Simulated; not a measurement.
Reactions of Cl$_{2}$H$_{2}$O$_{2}$Zr (`[OH][Zr]([OH])([Cl])[Cl]`).

Computed with an electronic-structure code on PBE0-D4/def2-TZVP structures; ΔE is electronic, products minus reactants. CCSD(T)/CBS is the MP2 limit (def2-TZVPP, def2-QZVPP) plus CCSD(T) − MP2 in def2-TZVPP, frozen cores. This one scheme is used for every species. Elements past krypton have def2 core potentials. For Br, Ga, Ge, I, Te, Zr outer-core shells are correlated without core-valence functions, which leaves a few kJ/mol of doubt a bond. Scalar relativity is left out up to krypton. One conformer a species, not always the lowest.

| reaction | HF/CBS(def2) (kcal/mol) | CCSD(T)/CBS(def2) (kcal/mol) |
| --- | --- | --- |
| `[OH][Zr]([OH])([Cl])[Cl]` + `N[Si](O)(O)[TeH]` → `[NH2][Zr]([OH])([Cl])[Cl]` + `O[Si](O)(O)[TeH]` | 6.1 | 6.3 |
| `[OH][Zr]([OH])([Cl])[Cl]` + `BOC(C)C` → `CC(C)[O][Zr]([OH])([OH])[Cl]` + `BCl` | 20.5 | 18.0 |
| `[OH][Zr]([OH])([Cl])[Cl]` + `[F][Ge]([F])([F])[I]` → `[OH][Zr]([Cl])([Cl])[I]` + `[OH][Ge]([F])([F])[F]` | 1.9 | 3.3 |
| `[OH][Zr]([OH])([Cl])[Cl]` + `C[O][GeH2][I]` → `[OH][Zr]([Cl])([Cl])[I]` + `C[O][GeH2][OH]` | 6.8 | 6.6 |
| `[OH][Zr]([OH])([Cl])[Cl]` + `[Ga][Br]` → `[OH][Zr]([OH])([Cl])[Br]` + `[Cl][Ga]` | 2.4 | 1.6 |
| `[OH][Zr]([OH])([Cl])[Cl]` + `OB(Br)O[SiH3]` → `[OH][Zr]([OH])([OH])[Cl]` + `[SiH3]OB(Cl)Br` | 24.9 | 20.6 |
| `[OH][Zr]([OH])([Cl])[Cl]` + `C#C[Si](C)(Cl)Cl` → `C#[C][Zr]([OH])([OH])[Cl]` + `C[Si](Cl)(Cl)Cl` | 19.0 | 17.6 |

Largest T1 diagnostic: 0.017, for `C#[C][Zr]([OH])([OH])[Cl]`.

Wall-clock times of runs on species here (2 to 17 atoms): PBE0-D4/def2-TZVPP single point (21 runs), 0.55 to 13 s each on 2 to 4 threads, plus one NVIDIA H100 GPU for one of the runs; PBE0-D4/def2-TZVP vibrational analysis (18 runs), 3.1 s to 6.6 min each on 2 to 4 threads, plus one NVIDIA H100 GPU for 2 of the runs. They ran on various AMD EPYC and Arm Neoverse processors (where recorded). Some hosts and some GPUs were shared, so the times are rough. The program was a development build.
